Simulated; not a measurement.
NSi (SMILES N#[Si]), doublet (typed; the unrestricted solution is spin-contaminated), at a GFN2-xTB geometry. MP2 leaves the six core orbitals uncorrelated (frozen core).

The program was given this input:
Input:
```yaml
crystal:
  periodic: [false, false, false]
  atoms:
    - {symbol: Si, position_ang: [-0.00000000, -0.00000000, -0.52212322]}
    - {symbol: N, position_ang: [0.00000000, 0.00000000, 1.04424644]}
basis:
  gaussian:
    orbitals: def2-TZVPP
magnetization: {spin_polarized: true, initial_magnetization: 1}
correlation: {method: mp2}
```

What total energy does MP2/def2-TZVPP give?

-343.541849 Ha

What number of basis functions does MP2/def2-TZVPP give?

73

Predict the MP2 correlation energy from MP2/def2-TZVPP.

-0.2374 Eh
